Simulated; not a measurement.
A set of 12 reactions (isomerisation), with CCSD(T)/CBS values in kJ/mol:

| reaction | ΔE |
| --- | --- |
| `N=CC([SiH3])Cl` → `N/C=C/[SiH2]Cl` | -185.3 |
| `CC[CH2][GeH3]` → `C[CH](C)[GeH3]` | 1.8 |
| `C[SiH2]OCN` → `COCN[SiH3]` | 115.6 |
| `C[SiH2][AlH][GaH2]` → `[SiH3][CH2][AlH][GaH2]` | -12.7 |
| `BCCOC` → `CBCCO` | -89.3 |
| `OC(F)([SiH3])[SiH3]` → `O[SiH2][SiH2]CF` | -157.0 |
| `CC1(Cl)CO1` → `C=C(Cl)OC` | 5.3 |
| `B[CH2][Al]([OH])[Cl]` → `BC[O][AlH][Cl]` | 146.4 |
| `NCC(O)O` → `NCOCO` | 67.6 |
| `BCCOC` → `BC(C)(C)O` | -64.8 |
| `CC1(C)CCCC1` → `CC/C=C(\C)CC` | 63.8 |
| `C[C@H]1CC[C@@H](O)CC1` → `CCC(C)(C)C(C)=O` | 19.8 |

Calculated with an electronic-structure code (gas phase, PBE0-D4/def2-TZVP geometries, no zero-point term in ΔE). CCSD(T)/CBS is the MP2 limit (def2-TZVPP, def2-QZVPP) plus CCSD(T) − MP2 in def2-TZVPP, frozen cores. Double bonds are as drawn, so ΔE can hold a change between cis and trans. DFT in def2-TZVPP. B3LYP here is the variant with VWN-RPA as its local correlation; programs differ in this. For Ga, Ge outer-core shells are correlated without core-valence functions, which leaves a few kJ/mol of doubt a bond. Scalar relativity is left out up to krypton. Each species was taken in one conformer, which may not be the lowest. Close contacts that the SMILES don't draw, and that count in the energies: O···B 1.66 Å in `BC(C)(C)O`.

Q: Give the mean, mean absolute and largest difference (level minus CCSD(T)/CBS, kJ/mol) for: PBE-D4, PBE0-D4, B3LYP-D4, ωB97X-V, ωB97M-V, PBE, r2SCAN, PBE0, HF/def2-TZVPP, SCS-MP2/def2-TZVPP, CCSD/def2-TZVPP, CCSD(T)/def2-TZVPP, MP2/def2-QZVPP, HF/CBS(def2). (Best estimate.)

A: Computed: 
| level | mean | mean absolute | largest |
| --- | --- | --- | --- |
| PBE-D4 | -1.5 | 5.1 | 9.6 |
| PBE0-D4 | 0.7 | 4.2 | -9.3 |
| B3LYP-D4 | -4.3 | 9.1 | -19.7 |
| ωB97X-V | 1.8 | 6.0 | -13.5 |
| ωB97M-V | -0.5 | 3.4 | 10.8 |
| PBE | -1.5 | 6.0 | -15.7 |
| r2SCAN | -2.0 | 3.6 | -12.6 |
| PBE0 | 0.7 | 4.7 | 12.2 |
| HF/def2-TZVPP | -2.1 | 18.0 | 50.0 |
| SCS-MP2/def2-TZVPP | 0.2 | 3.3 | 6.2 |
| CCSD/def2-TZVPP | 0.9 | 3.1 | 7.7 |
| CCSD(T)/def2-TZVPP | 0.4 | 2.5 | 7.4 |
| MP2/def2-QZVPP | 0.3 | 5.5 | 9.9 |
| HF/CBS(def2) | -2.3 | 18.4 | 51.0 |

The largest T1 diagnostic in the set is 0.013, for `OC(F)([SiH3])[SiH3]` (customary mark 0.02).

CCSD(T)/CBS is a level of theory with its own doubt, and the functionals carry their triple-zeta basis error, so these figures describe this set and don't rank the functionals.

Wall times of runs on species here (10 to 22 atoms): PBE-D4/def2-TZVPP single point (23 runs), 1.1 to 7 s each on 2 to 4 threads, plus one NVIDIA H100 GPU for 4 of the runs; B97M-V/def2-TZVPP single point (18 runs), 3.1 to 25 s each on 2 to 4 threads, plus one NVIDIA H100 GPU for 4 of the runs; MP2/def2-QZVPP single point (23 runs), 7 to 30 s each on 2 to 4 threads, plus one NVIDIA H100 GPU for 5 of the runs; PBE0-D4/def2-TZVP vibrational analysis (14 runs), 76 s to 12 min each on 2 to 4 threads. They ran on various AMD EPYC, Arm Neoverse and Intel Xeon processors (where recorded). Some hosts and some GPUs were shared, so the times are rough. The program was a development build.
